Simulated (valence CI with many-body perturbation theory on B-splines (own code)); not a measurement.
Fl11+: magnetic and hyperfine properties of the levels

Calculated by relativistic CI+MBPT: three valence electrons over a frozen Dirac-Fock core [Rn] 5f14, radial functions for each j: 9 s, 9 p, 10 d, 8 f, 5 g, 3 h, 1 i, with the one-electron correlation potential Σ1, the two-electron term Σ2, the three-electron term Σ3, Breit, model QED; selected CI, second order for the rest, scaled by the run's own slope (own B-spline code, finite nucleus).

No measured levels were compared; by estimate terms of the open shell hold to 2 to 4 % of their energy, and close levels can change places. Core correlation moves these levels by up to 14000 cm⁻¹, and in measured spectra 5 to 20 % of such shifts remained as error; rates that hang on mixing are uncertain with them. The list stops below the first excitations out of the core. The start configuration was taken from a lighter ion of the sequence.

A/g_I is the dipole constant over the nuclear g factor μ/I (μ in nuclear magnetons, uniformly magnetised nucleus), B/Q the quadrupole constant per barn. Both hold the static response of the core; the bare values leave it out. Large factors of s and p1/2 electrons are usually good to 5 to 10 %; those of open d and f shells near neutrality can be off by tens of per cent, and small factors of p3/2, d and f electrons come from cancelling terms and can be off by a factor of two or in sign, in half-filled shells by more. B is blank for J = 1/2, where it vanishes, and for nearly pure S terms. Energies count from the lowest level.

Levels are named by their leading jj configuration (3d3/2^4 stands for four electrons in 3d with j = 3/2), which in mixed levels can hold well under half, so a name can repeat and another be missing. Letters in brackets count levels of one name in rising energy.

```tsv
Level	E (cm⁻¹)	g	A/g_I (MHz)	A/g_I bare	B/Q (MHz/b)	B/Q bare
(6d3/2^3) J=3/2	0	0.694	6420	6330	-5180	-4690
(6d3/2^2 6d5/2) J=5/2 [a]	41622	1.056	1620	3530	-2920	-2830
(6d3/2^2 6d5/2) J=3/2	47699	1.202	-1150	2510	-620	-554
(6d3/2^2 6d5/2) J=7/2	52192	1.060	1280	3760	1660	917
(6d3/2^2 6d5/2) J=1/2	52784	1.821	-8050	-2900		
(6d3/2^2 6d5/2) J=9/2	53267	1.053	1340	4050	5040	3580
(6d3/2^2 6d5/2) J=5/2 [b]	75428	1.298	-2170	2090	8030	6430
(6d3/2 6d5/2^2) J=7/2 [a]	93225	1.108	964	2720	-855	-790
(6d3/2 6d5/2^2) J=9/2	97979	1.142	273	2910	1310	662
(6d3/2 6d5/2^2) J=3/2 [a]	102190	1.142	-580	2850	-4990	-4240
(6d3/2 6d5/2^2) J=1/2	103700	1.514	-2680	-458		
(6d3/2 6d5/2^2) J=5/2 [a]	107740	1.251	-522	930	6430	5630
(6d3/2 6d5/2^2) J=11/2	108270	1.090	1000	3350	10800	9250
(6d3/2 6d5/2^2) J=5/2 [b]	114720	1.110	1720	4660	-2000	-1760
(6d3/2 6d5/2^2) J=7/2 [b]	116500	1.101	624	3340	2430	2230
(6d3/2 6d5/2^2) J=3/2 [b]	134620	0.953	2290	5240	6110	5280
(6d5/2^3) J=9/2	148930	1.157	509	2470	865	863
(6d5/2^3) J=3/2	162120	1.071	1060	2300	962	1100
(6d5/2^3) J=5/2	173300	1.168	484	2670	726	825
(6d3/2^2 7s) J=3/2	188780	0.488	-88800	-80100	81.0	134
(6d3/2^2 7s) J=5/2	195420	1.041	90700	85800	85.1	57.2
(6d3/2^2 7s) J=1/2	214840	2.279	444000	413000		
(6d3/2 6d5/2 7s) J=7/2 [a]	237680	1.223	61800	59100	1980	1230
(6d3/2 6d5/2 7s) J=5/2 [a]	242720	1.120	-11500	-8360	466	-178
(6d3/2 6d5/2 7s) J=3/2 [a]	248590	1.578	78200	73900	4150	3280
(6d3/2 6d5/2 7s) J=9/2	252630	1.208	53800	52100	10700	8790
(6d3/2 6d5/2 7s) J=5/2 [b]	252780	1.182	46900	45200	-1770	-1710
(6d3/2 6d5/2 7s) J=3/2 [b]	259700	1.067	-16900	-14000	-3710	-3430
(6d3/2 6d5/2 7s) J=7/2 [b]	260010	0.958	-45000	-39000	10700	9320
(6d3/2 6d5/2 7s) J=1/2	265230	1.133	-130000	-120000		
(6d5/2^2 7s) J=9/2	294220	1.236	54300	51400	6660	5790
(6d5/2^2 7s) J=5/2	303250	1.340	95300	89400	-3380	-2820
(6d5/2^2 7s) J=7/2	305690	1.086	-50200	-44300	5280	4390
(6d5/2^2 7s) J=3/2	312910	1.130	-90700	-80300	-2750	-2520
(6d3/2^2 7p1/2) J=5/2	316040	0.745	40500	38600	167	115
(6d3/2^2 7p1/2) J=3/2	327360	0.773	-27900	-24200	331	391
(6d5/2^2 7s) J=1/2	332030	1.925	474000	437000		
(6d3/2^2 7p1/2) J=1/2	343230	0.670	176000	163000
```

Cost: the calculation behind this needed 2.2 min (wall time) on one thread of Intel Xeon at 2.3 GHz. The host was shared, so the time is rough.
